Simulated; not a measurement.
Results at the PBE0-D4/def2-TZVP geometry: HOMO energy (ωB97M-V/def2-TZVPP) -8.86 eV; size of the dipole moment (B3LYP/def2-TZVPP) 0.88 D; LUMO energy (PBE/def2-TZVPP) -1.11 eV.

Which molecule gave them?
A. `C1[SiH2][AsH]1`
B. `C[SiH](C)OP`
C. `CC(F)=[Se]`
D. `NC1=N[SiH]1S`

A. The others give `C[SiH](C)OP`: -9.25, 0.88, -1.01; `CC(F)=[Se]`: -8.84, 2.43, -3.07; `NC1=N[SiH]1S`: -8.63, 3.09, -0.79.

B3LYP here is the variant with VWN-RPA as its local correlation; programs differ in this.

Wall times of runs on species here: PBE0-D4/def2-TZVP vibrational analysis (2 runs), 96 s to 2.1 min each. They ran on 2 threads of Arm Neoverse V1 or Arm Neoverse V2. Shared hosts; development build.
